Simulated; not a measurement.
The numbers below are computed, except where a source is named.
Species: the astatine ion At2+. Configuration: [Xe] 4f14 5d10 6s1 6p4 (not the ground configuration). Level of theory: non-relativistic Kohn-Sham, PBE, spin-polarised, spherical densities, point nucleus; open shells are filled with parallel spins first (spin-orbit coupling, left out, can overturn this in heavy ions); relativity is left out, which matters for an element this heavy (a radial shooting solver on a logarithmic mesh with Libxc functionals).

Unscreened Slater integrals over Kohn-Sham orbitals (hartree). They are taken over the spin-up orbitals.

F0(6p,6p): 0.37750
F2(6p,6p): 0.20850
F0(6p,6s): 0.40043
G1(6p,6s): 0.27317
F0(6p,5d): 0.46249
F2(6p,5d): 0.14441
G1(6p,5d): 0.043976
G3(6p,5d): 0.041276
F0(6p,5p): 0.47138
F2(6p,5p): 0.12190
G0(6p,5p): 0.020822
G2(6p,5p): 0.028565
F0(6s,6s): 0.42990
F0(6s,5d): 0.51661
G2(6s,5d): 0.067810
F0(6s,5p): 0.52875
G1(6s,5p): 0.036269
F0(5d,5d): 0.81573
F2(5d,5d): 0.43129
F4(5d,5d): 0.29104
F0(5d,5p): 0.87905
F2(5d,5p): 0.46067
G1(5d,5p): 0.57969
G3(5d,5p): 0.36363
F0(5p,5p): 0.96206
F2(5p,5p): 0.52094

Derived for the open shells (J is the average intra-shell exchange parameter used in DFT+U). 6p: J = F2/5 = 0.04170 hartree.

The calculation behind this took 0.25 s on one thread (processor not recorded).
